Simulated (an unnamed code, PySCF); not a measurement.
Pair of molecules: SiH4 (SMILES [SiH4]) (first 5 atoms) with C2H6 (SMILES CC); geometry from B3LYP-D3(BJ)/def2-TZVP.
(charge 0, multiplicity 1):
```xyz
13

Si    -0.26225    -0.05829     0.21814
H     -0.04980     1.27412     0.82570
H     -1.64617    -0.50910     0.48458
H      0.69437    -1.02383     0.80310
H     -0.04378     0.02656    -1.24400
C      0.88817     0.25644     4.16169
C     -0.55955    -0.18338     3.96615
H      1.38439     0.42601     3.20442
H      1.46259    -0.49923     4.70115
H      0.94652     1.18545     4.73216
H     -1.13515     0.57190     3.42727
H     -1.05636    -0.35273     4.92347
H     -0.61902    -1.11340     3.39726
```

Monomers are frozen at their geometry in the pair; levels with a basis set take the counterpoise correction.

Cores are frozen in the correlated methods. CBS: X⁻³ extrapolation of the correlation energy, Hartree–Fock from the larger set.

Programs: unnamed code (Gaussian basis) for Hartree–Fock, density functionals and correlated methods; PySCF for the dispersion terms. Values without a source in brackets are computed.

PBE/def2-TZVPPD gives -0.13 kcal/mol for the interaction energy.

Q: Where do these levels fall relative to PBE: PBE-D3(BJ)/def2-TZVPPD, r2SCAN/def2-TZVPPD, B3LYP/def2-TZVPPD, wB97M-V/def2-TZVPPD, B2PLYP/def2-TZVPPD, MP2/CBS(aug-cc-pV(D+d)Z, aug-cc-pV(T+d)Z), MP2/CBS(aug-cc-pV(D+d)Z, aug-cc-pV(T+d)Z) + ΔCCSD(T)/aug-cc-pV(D+d)Z.

A: PBE-D3(BJ)/def2-TZVPPD -1.30; r2SCAN/def2-TZVPPD -0.43; B3LYP/def2-TZVPPD 0.86; wB97M-V/def2-TZVPPD -0.99; B2PLYP/def2-TZVPPD 0.16; MP2/CBS(aug-cc-pV(D+d)Z, aug-cc-pV(T+d)Z) -1.01; MP2/CBS(aug-cc-pV(D+d)Z, aug-cc-pV(T+d)Z) + ΔCCSD(T)/aug-cc-pV(D+d)Z -1.05 kcal/mol. 2 of 7 lie above PBE; the widest gap is to PBE-D3(BJ)/def2-TZVPPD.

The unnamed code is a first-principles code.
